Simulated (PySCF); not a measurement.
Where the electron goes

Species: C₃H₄ClN₃Si.
Structure used (GFN2-xTB), in Å, numbered top down from 1:
```
atom  x, y, z in Å
Si1    2.3285    0.1920   -0.3003
C2     0.4801   -0.1025    0.0254
N3     0.1201   -1.1646    0.7223
N4    -1.1406   -1.3917    0.9622
C5    -2.0566   -0.5635    0.5104
C6    -1.6598    0.5598   -0.2292
Cl7   -2.8099    1.6749   -0.8461
N8    -0.3916    0.7873   -0.4691
H9     3.0443   -0.9075    0.3356
H10    2.6643    1.4912    0.2811
H11    2.5094    0.2148   -1.7513
H12   -3.0871   -0.7909    0.7329
```

Method: TDDFT CAM-B3LYP/def2-SVPD, vertical, gas phase, core orbitals frozen in the response in PySCF 2.14.0, density-fitted response routines.

Frontier orbitals with the atoms that hold most of them (Löwdin shares over 4%, at most four atoms; ? is withheld):

```tsv
orbital	ε (eV)	atoms
HOMO-3	-11.08	Cl7 45%, N8 25%, N4 14%, C6 6%
HOMO-2	-10.44	N3 22%, N8 20%, C2 20%, Si1 14%
HOMO-1	-10.02	?
HOMO	-8.68	?
LUMO	?	N4 25%, N8 23%, C6 16%, N3 12%
LUMO+1	-0.78	C2 21%, N3 18%, C5 17%, C6 15%
LUMO+2	1.03	Si1 30%, Cl7 16%, C2 11%, C5 9%
```

(1) Give the leading atoms of the HOMO-1.

(2) Which atoms hold the HOMO, and with what shares?

(3) What is the LUMO energy, and the HOMO–LUMO gap?

## Answers

(1) Cl7 (bonded to C) 28%; N3 (bonded to C and N) 18%; C5 (bonded to C, N and H) 17%; C6 (bonded to C, Cl and N) 13%. By element: carbon 30% or more, chlorine 28%, nitrogen 18% or more.

(2) N3 (bonded to C and N) 35%; N4 (bonded to C and N) 32%; N8 (bonded to 2 C) 11%; C5 (bonded to C, N and H) 7%. By element: nitrogen 78%, carbon 7% or more.

(3) ε(LUMO) = -1.32 eV; the gap is 7.37 eV (0.2707 hartree).

Question: The HOMO–LUMO gap is 7.37 eV. Where does the response calculation put the lowest singlet, and from which orbitals?

Answer: S1 is at 3.23 eV (f = 0.0038), 4.13 eV below the gap, made of HOMO→LUMO (98%). Without the coupling terms of the response equations the lowest excitation would equal the gap.

Question: Give energy, strength and leading configuration of S1, S2, S3, S4, S6 and S7, and follow the Löwdin shares of the leading atoms from the occupied to the empty orbital.

Answer: 
- S1 (3.23 eV, f 0.0038), HOMO→LUMO (98%): N3 35% → 12%, N4 32% → 25%, N8 11% → 23%
- S2 (3.85 eV, f 0.0003), HOMO→LUMO+1 (99%): N3 35% → 18%, N4 32% → at most 16%, C2 at most 8% → 21%
- S3 (5.25 eV, f 0.0012), HOMO-2→LUMO (97%): N3 22% → 12%, N8 20% → 23%, N4 at most 15% → 25%
- S4 (5.46 eV, f 0.117), HOMO-1→LUMO (87%): Cl7 28% → at most 12%, N3 18% → 12%, N4 at most 13% → 25%, N8 at most 13% → 23%
- S6 (5.79 eV, f 0.0055), HOMO-2→LUMO+1 (77%): N3 22% → 18%, N8 20% → at most 16%, C2 20% → 21%
- S7 (6.31 eV, f 0.097), HOMO-1→LUMO+1 (77%): Cl7 28% → at most 16%, N3 18% → 18%, C2 at most 13% → 21%

Löwdin shares depend on the basis, the more so with diffuse functions.

The run took about 1.7 min of CPU time (one thread, shared machine).
